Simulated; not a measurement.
Input (wB97X/def2-TZVPD):

Input:
```yaml
crystal:
  periodic: [false, false, false]
  atoms:
    - {symbol: B, position_ang: [-0.00000000, -0.00000000, -0.21005323]}
    - {symbol: H, position_ang: [0.00000000, 0.00000000, 1.05026616]}
basis:
  gaussian:
    orbitals: def2-TZVPD
hamiltonian:
  xc: {name: wB97X}
```

Output:

```
WARN dft: RAYON_NUM_THREADS=1 ignored (pool sized by the plan → 1); use --threads N
Functional definition: wB97X
integrals: 0.01 GiB planned
216 factors; their error is unknown
integrals: 0.04 GiB planned
97 factors; integrals over basis functions are off by at most 3.3e-5 eV
mean field: 0.08 GiB planned
mean field evaluation 1: about -687.8344 eV, gradient 6.3e0 eV
mean field evaluation 2: about -688.0256 eV, gradient 1.5e0 eV
mean field evaluation 4: about -688.0454 eV, gradient 1.2e-1 eV
mean field evaluation 8: about -688.0382 eV, gradient 1.8e-2 eV
mean field -688.03816482 eV, -25.2849361880 hartree, gradient 5.3e-5 eV, S^2 0.000000; 0 other end points of the search recorded, 0 dependent functions left out
reference -688.03814110 eV, -25.2849353165 hartree; 3, 3 occupied and 43, 43 virtual orbitals, 216 factors
Total energy: -688.03814110 eV, -25.2849353165 hartree
```
